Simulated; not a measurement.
The gradient vanishes at this geometry of GaH4 (point group Cs).

```xyz
5

Ga    -0.2298     0.0000     0.1874
H     -0.2828     0.0000     1.7385
H      1.2464     0.0000    -0.8269
H     -0.3668     1.3891    -0.5496
H     -0.3668    -1.3891    -0.5496
```
Charge 0, spin multiplicity 2.

**Question.** Is this stationary point a minimum or a saddle point for r2SCAN0/def2-TZVP, unrestricted as run? Give the evidence from the Hessian.

**Answer.** First-order saddle, 598i cm⁻¹. Modes (cm⁻¹): 598i, 426, 630, 703, 780, 968, 1899, 1914, 2036. The lowest imaginary mode moves mainly H3, H4, H5. Stepping along it and relaxing lowers the energy by 0.89 eV: it rearranges (lost Ga1–H3 and Ga1–H5; formed H3–H5) to bent GaH2 and H2; the H2 unit (H3–H5 0.75 Å) sits loosely side-on at Ga1, and the point group is then Cs (minimum). At the final point <S²> = 0.75.
